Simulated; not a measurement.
Cost and result up the ladder for Al(NCMe)H3 (C₂H₆AlN) (10 atoms). Total charge 0; singlet. Geometry: r2SCAN-D4/def2-SVP.

```xyz
10

Al    1.184   -2.045    0.431
N     0.193   -0.324    0.062
C    -0.379    0.661   -0.144
C    -1.094    1.890   -0.398
H    -0.805    2.295   -1.380
H    -0.855    2.630    0.381
H    -2.178    1.699   -0.392
H     0.541   -2.412    1.854
H     2.689   -1.492    0.423
H     0.705   -2.902   -0.837
```

The program on 4 threads of Arm Neoverse N1 on a shared host. Times are rough, and most runs start from the orbitals of an earlier one. ωB97X-V/def2-TZVP serves as the yardstick here, not as an exact answer. Differences are given only for rows in sets of like size (and for xTB, whose basis is part of the method), since another set adds its own error. Binding counts from free atoms at the same level (Al doublet, N quartet, C triplet, H doublet; other spins of the atoms weren't run), without zero-point energy or a counterpoise term.

LC-ωPBE has ω = 0.4 bohr⁻¹. B3LYP takes the VWN-RPA correlation. HSE06 is defined as in plane-wave codes, on full-range PBE exchange. Correlated methods freeze 8 core orbitals.

Correlated methods converge slowly with the basis.

| level | functions | wall time |
| --- | --- | --- |
| HF/6-31G | 52 | 0.25 s |
| B3LYP-D4/6-31G | 52 | 0.85 s |
| PBE-D4/def2-SVP | 90 | 0.9 s |
| PBE0-D4/def2-SVP | 90 | 0.95 s |
| MP2/def2-TZVP | 166 | 1.6 s |
| PBE-D4/def2-TZVP | 166 | 1.7 s |
| BLYP-D4/def2-TZVP (with forces) | 166 | 2.1 s |
| PBE0-D4/def2-TZVP | 166 | 2.1 s |
| LC-ωPBE/def2-TZVP | 166 | 2.1 s |
| HSE06-D4/def2-TZVP | 166 | 2.4 s |
| CAM-B3LYP-D4/def2-TZVP | 166 | 2.4 s |
| r2SCANh-D4/def2-TZVP | 166 | 3.9 s |
| ωB97X-V/def2-TZVP | 166 | 7 s |
| CCSD(T)/def2-TZVPP | 219 | 66 s |

**Question.** Estimate what each level gives for the binding energy per atom (eV).

**Answer.** 
```csv
level,binding energy per atom (eV),difference from ωB97X-V/def2-TZVP (eV)
HF/6-31G,2.45,–
B3LYP-D4/6-31G,3.56,–
PBE-D4/def2-SVP,3.78,–
PBE0-D4/def2-SVP,3.71,–
MP2/def2-TZVP,3.59,-0.10
PBE-D4/def2-TZVP,3.75,0.05
BLYP-D4/def2-TZVP (with forces),3.70,0.01
PBE0-D4/def2-TZVP,3.67,-0.02
LC-ωPBE/def2-TZVP,3.67,-0.03
HSE06-D4/def2-TZVP,3.68,-0.02
CAM-B3LYP-D4/def2-TZVP,3.71,0.01
r2SCANh-D4/def2-TZVP,3.66,-0.04
ωB97X-V/def2-TZVP,3.70,0.00
CCSD(T)/def2-TZVPP,3.60,-0.10
```
